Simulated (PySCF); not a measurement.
H3GeO3, charge +1, singlet, at a GFN2-xTB geometry (a state made from the parent by changing its charge). Base run: SVWN5/6-31G** in PySCF.

Geometry (Å):
```xyz
7

O     -1.2088    -0.8814    -0.6525
Ge     0.0105     0.0018     0.0048
O     -0.2119     1.6415     0.1649
O      1.3164    -0.9148     0.4190
H     -2.0476    -0.4918    -0.9495
H      0.3938     2.3025     0.5259
H      2.1509    -0.6299     0.8192
```
Charge +1, spin multiplicity 1.
All else is at PySCF's defaults.
Base energy -2299.17350 Eh.

Each row names what was changed in the base input (with any setting that the change needs).

| change | ΔE vs base (kcal/mol) | <S^2> | SCF cycles | outcome |
|---|---|---|---|---|
| base | 0.000 | 0.000 | 11 | converged |
| charge = 3; multiplicity = 1 | - | - | 50 | not converged |
| charge = 0; multiplicity = 2; reference = restricted open-shell | -127.9 | 0.750 | 12 | converged |
| charge = 1; multiplicity = 3 | - | - | 50 | not converged |
| charge = 1; multiplicity = 5 | 283.0 | 6.003 | 14 | converged |
| charge = 2; multiplicity = 4; reference = restricted open-shell | - | - | 50 | not converged |
| charge = 1; multiplicity = 5; reference = restricted open-shell | - | - | 50 | not converged |
| charge = 0; multiplicity = 2 | -128.0 | 0.751 | 12 | converged |
| charge = 2; multiplicity = 2 | - | - | 50 | not converged |
| charge = 1; multiplicity = 3; reference = restricted open-shell | - | - | 50 | not converged |
| charge = 2; multiplicity = 4 | 550.1 | 3.758 | 15 | converged |
| reference = unrestricted | 0.000 | 0.000 | 11 | converged |

Open shells are given as the SCF converged; they aren't shown to be the lowest states, and a large step between rows can be another state.

All states are at the same geometry, so the differences are vertical. Another spin state of an ion may lie lower. Anions depend strongly on diffuse functions, and one that lies above the neutral species isn't bound at this level. A row whose <S^2> is well above S(S+1) is a mixture of spin states.
